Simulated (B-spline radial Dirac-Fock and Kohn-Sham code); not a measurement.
**EELS cross sections of the Sg N1 edge**

System: neutral seaborgium, configuration [Rn] 5f14 6d4 7s2 (predicted ground configuration). Level of theory: the first Born approximation with generalised oscillator strengths from a Dirac-Hartree-Slater potential (longitudinal and transverse terms; continuum final states only, so no white lines or fine structure); a B-spline atomic structure program. The edge is taken at 2413.6 eV (orbital energy of the model).

Partial cross sections σ(β, Δ) in barn, integrated over a window Δ above the edge and up to the collection semi-angle β, for parallel illumination:

| E₀ (kV) | β (mrad) | Δ = 25 eV | Δ = 50 eV | Δ = 100 eV | Δ = 200 eV | Δ = 300 eV |
| --- | --- | --- | --- | --- | --- | --- |
| 60 | 20 | 1.11 | 2.17 | 4.19 | 7.82 | 11.0 |
| 60 | 100 | 6.31 | 12.7 | 25.3 | 49.8 | 72.1 |
| 80 | 50 | 3.49 | 6.92 | 13.5 | 25.8 | 36.8 |
| 100 | 5 | ? | ? | ? | ? | ? |
| 100 | 100 | 5.66 | 11.4 | 22.9 | 46.3 | 67.8 |
| 120 | 5 | 0.185 | 0.361 | 0.691 | 1.28 | 1.79 |
| 120 | 10 | 0.611 | 1.19 | 2.29 | 4.28 | 6.00 |
| 200 | 5 | 0.313 | 0.610 | 1.17 | 2.18 | 3.04 |
| 200 | 10 | 0.863 | 1.69 | 3.26 | 6.11 | 8.62 |
| 200 | 20 | 1.73 | 3.41 | 6.62 | 12.5 | 17.8 |
| 300 | 5 | 0.477 | 0.931 | 1.79 | 3.34 | 4.70 |
| 300 | 10 | 1.08 | 2.12 | 4.10 | 7.74 | 11.0 |
| 300 | 50 | 3.26 | 6.55 | 13.1 | 26.0 | 37.9 |
| 300 | 100 | 4.42 | 8.88 | 18.1 | 38.2 | 57.4 |

Question: Give the row for 100 kV and 5 mrad.

Answer: 0.154 b for 25 eV, 0.300 b for 50 eV, 0.575 b for 100 eV, 1.06 b for 200 eV, 1.48 b for 300 eV.

Values without a named source are computed, but for edge energies of neutral atoms, which are taken from tables.
